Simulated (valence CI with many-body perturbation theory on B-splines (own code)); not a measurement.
Results of a calculation; reference values are marked as such.
# Bk89+: magnetic and hyperfine properties of the levels

Method: valence CI with perturbative core correlation (CI+MBPT): six valence electrons over a frozen Dirac-Fock core [He], a basis of 9 s, 9 p, 8 d, 6 f, 3 g, 1 h functions for each j, with the one-electron correlation potential Σ1, the two-electron term Σ2, the three-electron term Σ3, Breit, model QED; selected CI, second order for the rest, scaled by the run's own slope (own B-spline code, finite nucleus).

No measured spectrum was set against this ion. As an estimate, large intervals hold to a few tenths of a per cent, small ones and those within an open d or f shell to about a per cent. Among the levels kept, up to 1800 cm⁻¹ of a level comes from second order outside the variational space, and about a tenth of that is noise between levels of different J, which matters for small intervals.

A/g_I is the dipole constant over the nuclear g factor μ/I (μ in nuclear magnetons, uniformly magnetised nucleus), B/Q the quadrupole constant per barn. Both hold the static response of the core; the bare values leave it out. Large factors of s and p1/2 electrons are usually good to 5 to 10 %; those of open d and f shells near neutrality can be off by tens of per cent, and small factors of p3/2, d and f electrons come from cancelling terms and can be off by a factor of two or in sign, in half-filled shells by more. B is blank for J = 1/2, where it vanishes, and for nearly pure S terms. Energies count from the lowest level. Levels with J = 0 are left out.

Levels are named by their leading jj configuration (3d3/2^4 stands for four electrons in 3d with j = 3/2), which in mixed levels can hold well under half, so a name can repeat and another be missing. Letters in brackets count levels of one name in rising energy.

```
                             Level  E (× 10³ cm⁻¹)      g  A/g_I (MHz)  A/g_I bare  B/Q (MHz/b)  B/Q bare
        (2s^2 2p1/2^2 2p3/2^2) J=2            0.00  1.274      2010000     2050000       105000    105000
          (2s^2 2p1/2 2p3/2^3) J=1           41485  1.446     -5930000    -5860000     -2120000  -2120000
          (2s^2 2p1/2 2p3/2^3) J=2           41612  1.093      9990000     9990000     -4340000  -4350000
          (2s 2p1/2^2 2p3/2^3) J=2           46609  1.431     2.51e+07    2.49e+07     -4210000  -4220000
          (2s 2p1/2^2 2p3/2^3) J=1           47636  1.118    -2.12e+07   -2.09e+07     -1940000  -1940000
            (2s 2p1/2 2p3/2^4) J=1           88658  1.233     6.44e+07    6.39e+07      -168000   -169000
       (2s^2 2p1/2^2 2p3/2 3s) J=2          118340  1.449      8290000     8270000      4210000   4220000
       (2s^2 2p1/2^2 2p3/2 3s) J=1          118440  1.102     -4230000    -4140000      2120000   2120000
    (2s^2 2p1/2^2 2p3/2 3p1/2) J=2          119890  1.115      4070000     4090000      4180000   4180000
    (2s^2 2p1/2^2 2p3/2 3p1/2) J=1          119890  1.434       -20000       34700      2100000   2100000
    (2s^2 2p1/2^2 2p3/2 3p3/2) J=3          131860  1.292      1320000     1350000      5550000   5550000
    (2s^2 2p1/2^2 2p3/2 3p3/2) J=1          131870  1.296      1310000     1340000     -2210000  -2210000
    (2s^2 2p1/2^2 2p3/2 3p3/2) J=2          132210  1.289      1320000     1350000        47700     47700
    (2s^2 2p1/2^2 2p3/2 3d3/2) J=2          133220  1.015      1190000     1210000          802       822
    (2s^2 2p1/2^2 2p3/2 3d3/2) J=3          133300  1.031      1190000     1210000      4430000   4440000
    (2s^2 2p1/2^2 2p3/2 3d3/2) J=1          133360  1.034      1180000     1200000     -1780000  -1780000
    (2s^2 2p1/2^2 2p3/2 3d5/2) J=4          135880  1.213       832000      847000      4440000   4450000
    (2s^2 2p1/2^2 2p3/2 3d5/2) J=2          136020  1.193       275000      278000     -2930000  -2940000
    (2s^2 2p1/2^2 2p3/2 3d5/2) J=3          136170  1.197       678000      689000      -870000   -871000
    (2s^2 2p1/2^2 2p3/2 3d5/2) J=1          136340  1.092     -1320000    -1350000       488000    489000
   (2s^2 2p1/2 2p3/2^2 3s) J=2 [a]          159730  1.554      2880000     2880000       150000    150000
   (2s^2 2p1/2 2p3/2^2 3s) J=1 [a]          159880  1.272    -1.22e+07   -1.21e+07        39100     39100
       (2s^2 2p1/2 2p3/2^2 3s) J=3          159900  1.269     1.16e+07    1.15e+07        -8120     -8140
   (2s^2 2p1/2 2p3/2^2 3s) J=2 [b]          160020  0.986      5970000     6020000       -41400    -41400
   (2s^2 2p1/2 2p3/2^2 3s) J=1 [b]          160650  1.267     3.06e+07    3.05e+07       -20700    -20700
(2s^2 2p1/2 2p3/2^2 3p1/2) J=1 [a]          161220  1.608     -8010000    -7920000        58800     58900
(2s^2 2p1/2 2p3/2^2 3p1/2) J=2 [a]          161280  1.163      4280000     4300000         8770      8770
    (2s^2 2p1/2 2p3/2^2 3p1/2) J=3          161380  1.047      8740000     8750000       -31500    -31500
(2s^2 2p1/2 2p3/2^2 3p1/2) J=2 [b]          161980  1.268      3180000     3210000        91400     91500
(2s^2 2p1/2 2p3/2^2 3p1/2) J=1 [b]          162070  0.599     2.21e+07    2.21e+07        -4710     -4710
       (2s 2p1/2^2 2p3/2^2 3s) J=3          164180  1.497     2.17e+07    2.15e+07       277000    277000
   (2s 2p1/2^2 2p3/2^2 3s) J=2 [a]          164560  1.330     2.14e+07    2.12e+07       141000    141000
```

Timing: the calculation behind this took 4.7 min on one thread of Intel Xeon at 2.3 GHz. The host was shared with other jobs, which can slow a run.
